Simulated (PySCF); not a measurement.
**NMR parameters of Ge(NMe2)2H2**

Ge(NMe2)2H2, C4H14GeN2.

Geometry (Å), atoms numbered from 1 in this order:
```xyz
21

Ge   -1.0870    0.0016   -0.7580
N    -1.2195    0.0399    1.0757
C    -0.9503    1.2584    1.7899
C    -0.9813   -1.1555    1.8381
H    -1.5613    1.3182    2.7110
H    -1.2053    2.1351    1.1736
H     0.1114    1.3669    2.1005
H    -1.2580   -2.0493    1.2567
H     0.0771   -1.2781    2.1546
H    -1.5946   -1.1638    2.7596
N     0.6005   -0.0371   -1.4869
C     1.4013    1.1568   -1.5158
C     1.3610   -1.2571   -1.4851
H     2.0635    1.2689   -0.6302
H     0.7628    2.0529   -1.5664
H     2.0552    1.1717   -2.4090
H     0.6932   -2.1327   -1.5156
H     2.0154   -1.3152   -2.3762
H     2.0181   -1.3701   -0.5959
H    -1.7259    1.3107   -1.2500
H    -1.7632   -1.3063   -1.2003
```

GIAO calculations in PySCF 2.14 on the PBE0-D3(BJ)/def2-SVP structure: isolated species, non-relativistic, equivalent atoms averaged; basis pcSseg-1 (pcSseg-2 on Ge).

Q: Give the isotropic shieldings (ppm) with B3LYP, PBE, PBE0.

A: 
| atoms | environment | B3LYP | PBE | PBE0 |
| --- | --- | --- | --- | --- |
| Ge1 | germanium bonded to 2 N, 2 H | 1291 | 1264 | 1323 |
| N2/N11 | nitrogen bonded to 2 C, Ge | 208.7 | 201.8 | 218.7 |
| C3/C4/C12/C13 | carbon bonded to N, 3 H | 136.6 | 136.7 | 142.5 |
| H20/H21 | hydrogen on a germanium bonded to 2 N | 26.68 | 26.24 | 26.53 |
| H5/H6/H7/H8/H9/H10/H14/H15/H16/H17/H18/H19 | hydrogen on a carbon bonded to N | 28.75 | 28.47 | 28.66 |
| HOMO–LUMO gap (eV) | – | 6.05 | 4.43 | 6.53 |

Q: And the chemical shifts, against references computed in the same way?

A: 
```
                                     atoms  nucleus, reference  B3LYP   PBE  PBE0
                                    N2/N11       $^{15}$N, NH3   54.9  63.2  47.0
                             C3/C4/C12/C13       $^{13}$C, TMS   42.6  43.3  41.9
                                   H20/H21        $^{1}$H, TMS   4.70  4.96  4.74
H5/H6/H7/H8/H9/H10/H14/H15/H16/H17/H18/H19        $^{1}$H, TMS   2.64  2.72  2.60
```

Q: Which part of the shielding of Ge1 depends on the functional?

A: Diamagnetic: B3LYP 2762, PBE 2762, PBE0 2762 ppm; paramagnetic: B3LYP -1471, PBE -1498, PBE0 -1439 ppm. The diamagnetic part, set mainly by inner electrons, hardly moves; the paramagnetic part goes with low-lying magnetically allowed excitations and carries the spread.

Q: What couplings does PBE/pcJ-1 (pcSseg-1 on Ge) (spin–dipole term only in couplings to heteroatoms) give?

A: $^{1}J$(C3,H5) = 125.7, $^{1}J$(N2,C3) = -5.1, $^{2}J$(H20,H21) = 14.5, $^{2}J$(H5,H6) = -10.8, $^{2}J$(N2,H20) = -10.4, $^{3}J$(C3,H8) = 5.5, $^{3}J$(C3,H20) = 3.2 Hz (averaged over equivalent pairs; isotopes $^{13}$C, $^{1}$H, $^{15}$N).

Relativistic effects, spin–orbit coupling among them, are left out; they matter for Ge and for the light atoms bonded to it. Experimental scales use liquid or dissolved standards, which lie at an offset from isolated NH3 (liquid NH3: subtract about 20 ppm).

Wall time of the runs with 21 atoms in the input: B3LYP/pcSseg-1 Ge:pcSseg-2 NMR shielding, 26 s; PBE0/pcSseg-1 Ge:pcSseg-2 NMR shielding, 33 s; PBE/pcSseg-1 Ge:pcSseg-2 NMR shielding, 34 s; PBE/pcJ-1 Ge:pcSseg-1 indirect spin-spin coupling, 50 s. They ran on 2 threads of AMD EPYC 7B13. The times give a sense of scale, and aren't a controlled comparison. The hosts were shared with other jobs, which can slow a run.
